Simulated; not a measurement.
Reactions of `BBC=C`.

Calculated with an electronic-structure code (gas phase, PBE0-D4/def2-TZVP geometries, no zero-point term in ΔE). CCSD(T)/CBS adds triple-zeta CCSD(T) − MP2 to the extrapolated MP2 energy (def2 sets, frozen cores). This one scheme is used for every species. Elements past krypton have def2 core potentials. For I outer-core shells are correlated without core-valence functions, which leaves a few kJ/mol of doubt a bond. Each species was taken in one conformer, which may not be the lowest.

```json
{"reaction": "`BBC=C` + `C[SiH](N)Cl` → `BN[SiH](C)Cl` + `BC=C`", "MP2/CBS(def2) (kJ/mol)": "-150", "HF/CBS(def2) (kJ/mol)": "-145"}
{"reaction": "`BBC=C` + `[CH3][AlH2]` → `[BH2][AlH][CH3]` + `BC=C`", "MP2/CBS(def2) (kJ/mol)": "23", "HF/CBS(def2) (kJ/mol)": "19"}
{"reaction": "`BBC=C` + `CBI` → `BBCBI` + ethylene", "MP2/CBS(def2) (kJ/mol)": "2", "HF/CBS(def2) (kJ/mol)": "13"}
{"reaction": "`BBC=C` + HCl → `C=CCl` + `BB`", "MP2/CBS(def2) (kJ/mol)": "77", "HF/CBS(def2) (kJ/mol)": "75"}
{"reaction": "`BBC=C` + `NCF` → `C=CNCF` + `BB`", "MP2/CBS(def2) (kJ/mol)": "61", "HF/CBS(def2) (kJ/mol)": "61"}
{"reaction": "`BBC=C` + `CCN` → `BCCN` + `BC=C`", "MP2/CBS(def2) (kJ/mol)": "-13", "HF/CBS(def2) (kJ/mol)": "-12"}
{"reaction": "`BBC=C` + `N=CCl` → `B/N=C\\Cl` + `BC=C`", "MP2/CBS(def2) (kJ/mol)": "-135", "HF/CBS(def2) (kJ/mol)": "-123"}
{"reaction": "`BBC=C` + `OB[SiH3]` → `BOB[SiH3]` + `BC=C`", "MP2/CBS(def2) (kJ/mol)": "-123", "HF/CBS(def2) (kJ/mol)": "-139"}
```

(1) Give the CCSD(T)/CBS values in the same order. (Best estimate.)

Largest T1 diagnostic: 0.014, for `B/N=C\Cl`.

Answers

(1) The program gave: -145, 21, 2, 77, 61, -8, -127, -117 kJ/mol.

Wall-clock times of runs on species here (2 to 12 atoms): PBE0-D4/def2-TZVP relaxation (20 runs), 0.65 to 63 s each on 2 to 4 threads, plus one NVIDIA H100 GPU for one of the runs; PBE0-D4/def2-TZVP vibrational analysis (18 runs), 1.5 s to 2.8 min each on 2 to 4 threads, plus one NVIDIA H100 GPU for one of the runs. They ran on various AMD EPYC, Arm Neoverse and Intel Xeon processors (where recorded). Some hosts and some GPUs were shared, so the times are rough. The program was a development build.
